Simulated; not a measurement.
The antimony ion Sb12+, configuration [Ar] 3d10 4s1 4p6 4d3 5d1 (not the ground configuration). Method: Dirac Kohn-Sham, SOGGA, spin-unpolarised, spherical densities, point nucleus; open shells fill j = l - 1/2 first; computed with a radial shooting solver on a logarithmic mesh with Libxc functionals.

Spin-orbit splittings of the eigenvalues, e(l+1/2) - e(l-1/2), with zeta = 2 splitting/(2l+1) and mean radii in bohr:

shell  occ.  splitting (eV)  zeta (eV)  <r> j=l-1/2  <r> j=l+1/2
2p        6           251.7      167.8       0.1032       0.1087
3p        6           46.90      31.27       0.3195       0.3307
3d       10           9.809      3.924       0.3011       0.3046
4p        6           10.53      7.023       0.7662       0.7868
4d        3           1.928     0.7713       0.8360       0.8422
4f        0          0.2547    0.07277       0.9249       0.9269
5p        0           3.326      2.218        1.515        1.546
5d        1          0.6258     0.2503        1.699        1.708
6d        0          0.3094     0.1238        2.776        2.787

Run time: the calculation behind this took 0.16 s of wall time on one thread of Intel Xeon Platinum 8488C. The host was shared with other jobs, which can slow a run.
